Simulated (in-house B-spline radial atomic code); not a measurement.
Successive ionisation energies of radon; each step leads to the configuration of the next row (after the last: [Kr] 4d10 4f5/2(6) 4f7/2(6)). Dirac energy differences include first-order Breit, QED and recoil terms. NIST's values go from ground level to ground level; the uncertainty of those that are theory runs from under 0.1 % in few-electron ions to several per cent in heavy many-electron ones. Computed with an all-electron radial atomic-structure program (B-spline basis): Dirac-Hartree-Fock, jj configuration that fills j = l - 1/2 first, finite nuclei.

A number in brackets counts the electrons of a j subshell.

```
  ion                         configuration  ionisation energy (eV)  tabulated value (eV)    tabulated kind  computed minus tabulated (eV)  highest orbital  largest mean radius (bohr)
 Rn8+                        [Xe] 4f14 5d10                   153.9                   154  tabulated theory                           -0.1            5d5/2                      1.0476
 Rn9+           [Xe] 4f14 5d3/2(4) 5d5/2(5)                   174.6                 173.9  tabulated theory                            0.7            5d5/2                      1.0294
Rn10+           [Xe] 4f14 5d3/2(4) 5d5/2(4)                   195.9                   195  tabulated theory                            0.9            5d5/2                      1.0128
Rn11+           [Xe] 4f14 5d3/2(4) 5d5/2(3)                   217.7                   218  tabulated theory                           -0.3            5d5/2                     0.99712
Rn12+           [Xe] 4f14 5d3/2(4) 5d5/2(2)                   240.0                   240  tabulated theory                            0.0            5d5/2                     0.98232
Rn13+           [Xe] 4f14 5d3/2(4) 5d5/2(1)                   262.8                   264  tabulated theory                           -1.2            5d5/2                     0.96828
Rn14+                    [Xe] 4f14 5d3/2(4)                   293.0                   293  tabulated theory                            0.0            5d3/2                     0.93362
Rn15+                    [Xe] 4f14 5d3/2(3)                   317.1                   317  tabulated theory                            0.1            5d3/2                     0.92093
Rn16+                    [Xe] 4f14 5d3/2(2)                       ?                     ?  tabulated theory                              ?                ?                           ?
Rn17+                    [Xe] 4f14 5d3/2(1)                       ?                     ?  tabulated theory                              ?                ?                           ?
Rn18+                             [Xe] 4f14                   474.3                   488  tabulated theory                          -13.7            5p3/2                     0.81982
Rn19+  [Kr] 4d10 4f14 5s2 5p1/2(2) 5p3/2(3)                   502.0                   520  tabulated theory                          -18.0            5p3/2                      0.8121
Rn20+  [Kr] 4d10 4f14 5s2 5p1/2(2) 5p3/2(2)                   530.1                   550  tabulated theory                          -19.9            5p3/2                     0.80504
Rn21+  [Kr] 4d10 4f14 5s2 5p1/2(2) 5p3/2(1)                   558.5                   580  tabulated theory                          -21.5            5p3/2                     0.79818
Rn22+           [Kr] 4d10 4f14 5s2 5p1/2(2)                       ?                     ?  tabulated theory                              ?                ?                           ?
Rn23+           [Kr] 4d10 4f14 5s2 5p1/2(1)                   660.7                   680  tabulated theory                          -19.3            5p1/2                     0.73233
Rn24+                    [Kr] 4d10 4f14 5s2                   741.3                   760  tabulated theory                          -18.7            5s1/2                     0.70681
Rn25+                    [Kr] 4d10 4f14 5s1                   775.0                   800  tabulated theory                          -25.0            5s1/2                     0.70141
Rn26+                        [Kr] 4d10 4f14                   899.1                   850  tabulated theory                           49.1            4f7/2                     0.39366
Rn27+           [Kr] 4d10 4f5/2(6) 4f7/2(7)                   953.4                   920  tabulated theory                           33.4            4f7/2                     0.39101
```

**Question.** Fill in the row of Rn16+.

**Answer.** ionisation energy (eV): 341.7; tabulated value (eV): 342; computed minus tabulated (eV): -0.3; highest orbital: 5d3/2; largest mean radius (bohr): 0.90924.

**Question.** Fill in the row of Rn17+.

**Answer.** ionisation energy (eV): 366.7; tabulated value (eV): 367; computed minus tabulated (eV): -0.3; highest orbital: 5d3/2; largest mean radius (bohr): 0.89802.

**Question.** Fill in the row of Rn22+.

**Answer.** ionisation energy (eV): 628.5; tabulated value (eV): 640; computed minus tabulated (eV): -11.5; highest orbital: 5p1/2; largest mean radius (bohr): 0.73883.

Run times: 21 timed runs behind this took 0.64 to 4.2 s of wall time each (median 0.98 s), on one thread (processor not recorded).
